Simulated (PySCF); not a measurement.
**What settings do to a single point of Ac(SH)3**

The sound run of Ac(SH)3 (singlet) uses PySCF 2.14.0, RKS BP86, Ac Stuttgart RSC 1997 with ECP60, S def2-SVP, H def2-SVP; non-relativistic Hamiltonian with scalar-relativistic core potentials where named; density fitting; no spin-orbit coupling, grid (50, 194), threshold 1e-8 Eh and 55 cycles, at the relaxed geometry:

```xyz
7

Ac    0.0000    0.0000    0.1435
S     2.5971    0.4041    1.0781
H     2.6694   -0.8524    1.6130
S    -1.6485    2.0471    1.0781
H    -0.5965    2.7380    1.6130
S    -0.9486   -2.4512    1.0781
H    -2.0729   -1.8856    1.6130
```

There Ac1 has a Mulliken charge of 0.48 e and the dipole about the centre of mass is 4.58 D. Each run below changes one thing and starts from free metal ions and neutral atoms unless it says otherwise; with 55 cycles, smearing, a level shift and second-order steps follow where DIIS fails, and their cycles count. Energy shifts count from the sound run. On f atoms grids over 110 angular points are at least (60, 302).

```csv
change,outcome,cycles,energy shift (eV),largest force component (eV/Å),charge on Ac1 (e),dipole about the centre of mass (D)
threshold 1e-05,converged,7,0.0000,0.02,0.49,4.58
start from a density of up to 30 smeared cycles (not counted),converged,8,0.0000,0.02,0.48,4.58
all coordinates × 0.94,converged,10,0.71,2.93,0.33,4.04
"S2 put 0.8 Å from Ac1, limit 65 cycles",not converged,65,–,–,–,–
```

(1) How does the run with this change end: grid (15, 26)?

Unsound on purpose, so not properties of the compound: grid (15, 26).

Forces carry noise of the integration grid, about 0.01 to 0.03 eV/Å.

Results:

(1) outcome converged, cycles 10, energy shift (eV) -21.29, largest force component (eV/Å) 1.20, charge on Ac1 (e) 0.62, dipole about the centre of mass (D) 4.67.

Timing: 7 timed runs behind this (inputs of 7 atoms; 1 unconverged or failed) lasted 6.8 s to 2.6 min of wall time each (median 8.4 s), on 4 threads of Arm Neoverse V1. The hosts were shared with other jobs, which can slow a run.
